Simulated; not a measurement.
The numbers below are computed, except where a source is named.
Cn, 112 electrons, occupied as [Rn] 5f14 6d10 7s2 (a chosen configuration; the ground configuration is not known). Level of theory: scalar-relativistic Kohn-Sham, PW91, spin-polarised, spherical densities, finite nucleus; Fermi nuclear charge, rms radius 6.07 fm (estimated from 0.836 A^(1/3) + 0.57 fm) (a radial shooting solver on a logarithmic mesh with Libxc functionals).

X-ray form factor f0, the Fourier transform of the density (f0(0) = 112):

| sin(theta)/lambda (1/angstrom) | f0 (electrons) |
|---|---|
| 0.05 | 110.603 |
| 0.1 | 106.859 |
| 0.15 | 101.751 |
| 0.2 | 96.190 |
| 0.25 | 90.728 |
| 0.3 | 85.608 |
| 0.4 | 76.568 |
| 0.5 | 68.952 |
| 0.6 | 62.485 |
| 0.8 | 52.201 |
| 1 | 44.587 |
| 1.25 | 37.693 |
| 1.5 | 32.606 |
| 2 | 24.837 |

The run behind this took 0.39 s of wall time on one thread (processor not recorded).
